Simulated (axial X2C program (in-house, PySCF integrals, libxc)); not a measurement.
**Spin–orbit effects down a group: molecules with C (ions), PBE0**

Computed with an axial X2C code built on PySCF integrals, spin-free (one-electron X2C) or two-component (2c: spin–orbit coupling with atomic mean-field Coulomb and Gaunt terms, which also bring small scalar terms), in Dyall basis sets with cores contracted in-house; open shells are unrestricted.

Basis sets: Ba dyall-cv3z, Be dyall-cv3z, C dyall-v3z, Ca dyall-cv3z, Mg dyall-cv3z, Ra dyall-cv3z, Sr dyall-cv3z.

| molecule | spin-free state | Re (Å) | ωe (cm⁻¹) | De (eV) | 2c state | Re 2c (Å) | ωe 2c (cm⁻¹) | De 2c (eV) |
| --- | --- | --- | --- | --- | --- | --- | --- | --- |
| BeC⁺ | M_S = 3/2, Λ = 0 | 1.571 | 1141.9 | 2.93 | Ω = 3/2 | 1.571 | 1141.9 | 2.93 |
| MgC⁺ | ? | ? | ? | ? | ? | ? | ? | ? |
| CaC⁺ | M_S = 3/2, Λ = 0 | 2.159 | 592.1 | 2.67 | Ω = 3/2 | 2.159 | 592.1 | 2.68 |
| SrC⁺ | M_S = 3/2, Λ = 0 | 2.296 | 522.0 | 2.61 | Ω = 3/2 | 2.296 | 522.1 | 2.61 |
| BaC⁺ | M_S = 3/2, Λ = 0 | 2.402 | 486.4 | 3.17 | Ω = 3/2 | 2.401 | 486.6 | 3.17 |
| RaC⁺ | M_S = 3/2, Λ = 0 | 2.495 | 461.7 | 2.56 | Ω = 3/2 | 2.490 | 463.4 | 2.58 |

(1) Estimate the 2c Re and ωe of MgC⁺ as the mean of its neighbours in the table.

Fragments in 2c: C + Be+, Mg+ + C, Ca+ + C, Sr+ + C, Ba+ + C, Ra+ + C. Each entry is the lowest single determinant of a limited PBE0 search at one distance. De goes to single-determinant-based atoms at the same level (for ions the charge split of lowest energy) and is withheld (n/a) where an atom does not fit its ground term or J level. Main or longest-lived isotopes. One determinant is a doubtful description, or other states lie close, for BeC⁺, MgC⁺, CaC⁺, SrC⁺, BaC⁺, RaC⁺; these need not be ground states, and all values refer to the states named. With several unpaired electrons the Ω given is that of one determinant, not necessarily of the lowest component. Some light 2c atoms are not at their ground J level, so De misses part of their lowering (0.04 eV or less). The functionals have no current term, which raises determinants with orbital currents.

Answers

(1) Re ≈ 1.865 Å, ωe ≈ 867.0 cm⁻¹. The PBE0 runs give the row below, so the estimate misses by -0.113 Å and 217.8 cm⁻¹.

```tsv
molecule	spin-free state	Re (Å)	ωe (cm⁻¹)	De (eV)	2c state	Re 2c (Å)	ωe 2c (cm⁻¹)	De 2c (eV)
MgC⁺	M_S = 3/2, Λ = 0	1.977	649.3	1.50	Ω = 3/2	1.978	649.2	1.50
```

Run times: 12 timed runs behind this (inputs of 2 atoms) needed 1.6 to 12 s of wall time each (median 4.1 s), on one thread of various Arm Neoverse and Intel Xeon processors (where recorded). Some hosts were shared, so the times are rough.
